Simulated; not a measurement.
Results of a calculation; reference values are marked as such.
Species: Th XXVII. Configuration: [Kr] 4d10 4f14 5s2 5p2 (the NIST ground configuration).

Level of theory: scalar-relativistic Kohn-Sham, r2SCAN, spin-polarised, spherical densities, finite nucleus; open shells are filled with parallel spins first (spin-orbit coupling, left out, can overturn this in heavy ions); meta-GGA in the generalised Kohn-Sham scheme; Fermi nuclear charge, rms radius 5.7848 fm (a radial shooting solver on a logarithmic mesh with Libxc functionals).

Energy parts (eV):
| part | energy |
|---|---|
| total | -711795.61 |
| kinetic | 829961.10 |
| electron-nucleus | -1751521.61 |
| Hartree | 221417.69 |
| exchange-correlation | -11652.79 |

Orbitals (lengths in bohr, moments of r in powers of bohr; <r^-3> diverges for s and p1/2; r(max) is where P^2 peaks; r(90%) holds 90 % of the orbital's charge):
| orbital | occ. | eigenvalue (eV) | r(90%) | <r^-3> | r(max) | <r^2> |
|---|---|---|---|---|---|---|
| 1s up | 1 | -110723.1 | 0.0261 | - | 0.008451 | 0.0002786 |
| 1s down | 1 | -110722.1 | 0.0261 | - | 0.008451 | 0.0002786 |
| 2s up | 1 | -21118.13 | 0.0924 | - | 0.04993 | 0.004170 |
| 2s down | 1 | -21117.91 | 0.0924 | - | 0.04993 | 0.004170 |
| 2p up | 3 | -17792.11 | 0.0897 | 43330 | 0.04241 | 0.003687 |
| 2p down | 3 | -17791.53 | 0.0897 | 43330 | 0.04242 | 0.003687 |
| 3s up | 1 | -5797.540 | 0.224 | - | 0.1410 | 0.02663 |
| 3s down | 1 | -5797.207 | 0.224 | - | 0.1410 | 0.02663 |
| 3p up | 3 | -4864.571 | 0.234 | 10470 | 0.1432 | 0.02832 |
| 3p down | 3 | -4864.132 | 0.234 | 10470 | 0.1432 | 0.02832 |
| 3d up | 5 | -4025.532 | 0.220 | 1184 | 0.1170 | 0.02355 |
| 3d down | 5 | -4025.040 | 0.220 | 1184 | 0.1171 | 0.02355 |
| 4s up | 1 | -1940.658 | 0.471 | - | 0.3139 | 0.1226 |
| 4s down | 1 | -1939.715 | 0.471 | - | 0.3140 | 0.1226 |
| 4p up | 3 | -1632.101 | 0.509 | 2759 | 0.3338 | 0.1413 |
| 4p down | 3 | -1631.186 | 0.508 | 2758 | 0.3339 | 0.1411 |
| 4d up | 5 | -1310.545 | 0.538 | 286.3 | 0.3365 | 0.1529 |
| 4d down | 5 | -1309.464 | 0.537 | 286.6 | 0.3366 | 0.1525 |
| 4f up | 7 | -967.8492 | 0.551 | 64.47 | 0.2927 | 0.1492 |
| 4f down | 7 | -966.6301 | 0.550 | 64.65 | 0.2927 | 0.1485 |
| 5s up | 1 | -872.8147 | 0.904 | - | 0.6352 | 0.4682 |
| 5s down | 1 | -864.8892 | 0.902 | - | 0.6332 | 0.4653 |
| 5p up | 2 | -763.7579 | 0.981 | 823.3 | 0.6891 | 0.5490 |
| 5p down | 0 | -755.5879 | 0.981 | 827.9 | 0.6881 | 0.5487 |

The highest occupied level is 5p up at -763.76 eV. Spin moment in Bohr magnetons: 2. Summed over all electrons, <r^2> = 7.224 bohr^2, which gives a Langevin (diamagnetic) susceptibility term of -5.72 x 10^-6 cm^3/mol. The density falls to 0.001 e/bohr^3 at r = 1.49 bohr. For comparison, the ionisation energy in NIST's Atomic Spectra Database is 830 eV (theoretical). In exact Kohn-Sham theory the highest level is minus the ionisation energy, but local and semilocal functionals leave it too shallow, through self-interaction and a potential that decays too fast; potentials with the right tail come closer. The spin density at the nucleus is -76.1 e/bohr^3 (1s -27.8, 2s 12.6, 3s 20.3, 4s 22.4, 5s -103.6). The electron density at the nucleus is 5.727e+06 e/bohr^3 (large components only).

Timing: the calculation behind this took 0.17 s (wall time) on one thread (processor not recorded).
